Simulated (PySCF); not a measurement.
Ga(Cp) (C5H5Ga), SMILES [Ga+].c1cc[cH-]c1 (of its parts, which are bonded in the computed structure), neutral, multiplicity 1.

Geometry optimised at TPSSh-D3(BJ)/def2-SVP. The isomer is the one that the SMILES or the coordinates give; other isomers of the formula were not compared.

All values below come from PBE/def2-TZVP in PySCF.

Symmetry labels are those of the subgroup Cs that the program uses (full group C5v).

Computed valence orbital energies around the gap with their symmetry:
```csv
orbital,symmetry,energy (eV)
HOMO−7,A',-10.66
HOMO−6,A",-9.50
HOMO−5,A',-9.50
HOMO−4,A',-9.09
HOMO−3,A",-9.09
HOMO−2,A',-6.08
HOMO−1,A",-5.96
HOMO,A',-5.96
LUMO,A",-0.79
LUMO+1,A',-0.79
LUMO+2,A",0.12
LUMO+3,A',0.12
```
